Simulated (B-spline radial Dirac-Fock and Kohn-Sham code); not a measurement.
**Electron momentum distribution of Hs⁸⁺: Compton profiles**

System: Hs⁸⁺, 1s2 2s2 2p6 3s2 3p6 3d10 4s2 4p6 4d10 4f14 5s2 5p6 5d10 5f14 6s2 6p6 (predicted ground configuration).

Level of theory: the impulse approximation on configuration-average Dirac-Fock orbitals; a radial atomic solver. pz is in atomic units of momentum; subshell profiles are per electron, for a selection of subshells; open shells are spread over both j values by their weights.

| pz | J total | J 3s1/2 | J 5s1/2 | J 5f7/2 | J 6p3/2 |
| --- | --- | --- | --- | --- | --- |
| 0 | 7.984 | 0.0455 | 0.168 | 0.104 | 0.284 |
| 0.21 | 7.958 | 0.0455 | 0.167 | 0.104 | 0.284 |
| 0.3 | 7.930 | 0.0454 | 0.166 | 0.104 | 0.283 |
| 0.43 | 7.869 | 0.0454 | 0.163 | 0.104 | 0.281 |
| 0.62 | 7.734 | 0.0453 | 0.158 | 0.104 | 0.273 |
| 0.89 | 7.440 | 0.0451 | 0.148 | 0.104 | 0.248 |
| 1.3 | 6.828 | 0.0447 | 0.128 | 0.104 | 0.179 |
| 1.9 | 5.921 | 0.0438 | 0.0942 | 0.102 | 0.0741 |
| 2.7 | 5.070 | 0.0422 | 0.0547 | 0.0924 | 0.0220 |
| 3.9 | 3.914 | 0.0390 | 0.0249 | 0.0635 | 0.0179 |
| 5.6 | 2.523 | 0.0332 | 0.0200 | 0.0253 | 0.00537 |
| 8 | 1.673 | 0.0241 | 0.0127 | 0.00488 | 0.00220 |
| 12 | 1.006 | 0.0116 | 0.00292 | 0.00211 | 0.000751 |
| 17 | 0.5542 | 0.00459 | 0.00220 | 0.00139 | 0.000256 |
| 24 | 0.2787 | 0.00341 | 0.000426 | 0.000377 | 0.000128 |
| 34 | 0.1259 | 0.00254 | 0.000260 | 4.86e-05 | 2.12e-05 |
| 50 | 0.04706 | 0.000567 | 7.39e-05 | 2.50e-06 | 1.60e-05 |
| 72 | 0.01756 | 0.000107 | 9.27e-06 | < 1e-6 | 5.55e-06 |
| 100 | 0.007423 | 9.58e-05 | 7.63e-06 | < 1e-6 | 1.19e-06 |

J(0) = 7.984. The 6p3/2 subshell gives the largest part, 14 %.

Mean momentum ⟨p⟩ by subshell (a.u.): 1s1/2 159, 2s1/2 56.1, 2p1/2 71.7, 2p3/2 50.1, 3s1/2 26.6, 3p1/2 31.5, 3p3/2 25.1, 3d3/2 30.1, 3d5/2 28.6, 4s1/2 14.3, 4p1/2 16.2, 4p3/2 13.6, 4d3/2 15.4, 4d5/2 14.7, 4f5/2 16.5, 4f7/2 16.2, 5s1/2 7.61, 5p1/2 8.25, 5p3/2 7.01, 5d3/2 7.34, 5d5/2 7.01, 5f5/2 6.58, 5f7/2 6.42, 6s1/2 3.55, 6p1/2 3.72, 6p3/2 3.07.

Values without a named source are computed, but for edge energies of neutral atoms, which are taken from tables.
